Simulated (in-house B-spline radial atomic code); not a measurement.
A radial electron density 4πr²n(r) was computed for an atom or ion in its tabulated ground configuration with an all-electron radial atomic-structure program (B-spline basis); method: Dirac-Hartree-Fock, average of configuration. Columns: r (bohr), 4πr²n(r) (electrons per bohr), bar.

```
0.000372     3.26 #
0.000465    4.602 #
0.000582     6.47 ##
0.000727     9.01 ###
0.000909    12.47 ###
 0.00114     17.2 #####
 0.00142    23.25 ######
 0.00178     31.3 #########
 0.00222    41.24 ###########
 0.00277    53.36 ###############
 0.00347    67.75 ###################
 0.00434    83.42 #######################
 0.00542       99 ############################
 0.00678    112.7 ###############################
 0.00847    121.9 ##################################
  0.0106    124.6 ###################################
  0.0132      121 ##################################
  0.0166    113.6 ################################
  0.0207    109.8 ###############################
  0.0259    116.2 ################################
  0.0323    133.5 #####################################
  0.0404    152.9 ###########################################
  0.0505    158.3 ############################################
  0.0632      144 ########################################
   0.079    127.4 ###################################
  0.0987    131.7 #####################################
   0.123    148.7 #########################################
   0.154    142.2 ########################################
   0.193    106.1 #############################
   0.241    86.51 ########################
   0.301     98.6 ###########################
   0.377    98.96 ############################
   0.471    68.55 ###################
   0.589    39.38 ###########
   0.736    29.35 ########
    0.92     24.9 #######
    1.15    17.04 #####
    1.44    9.295 ###
     1.8    4.667 #
    2.25    2.242 #
    2.81   0.9067 
    3.51   0.2578 
    4.39  0.04399 
    5.49 0.003932 
    6.86 0.0001567 
    8.58 2.164e-06
```

(1) Which atom or ion is it?
A. Po3+
B. Po4+
C. Pb3+
D. Po2+

Results:

(1) A. The area under the curve, ∫4πr²n dr = ∫r·4πr²n d(ln r) on this logarithmic grid, is 81 electrons, which only this option has. The configuration is [Xe] 4f14 5d10 6s2 6p1.

Time and hardware: a run of the calculation behind this needed 1.9 s of wall time on one thread (processor not recorded).
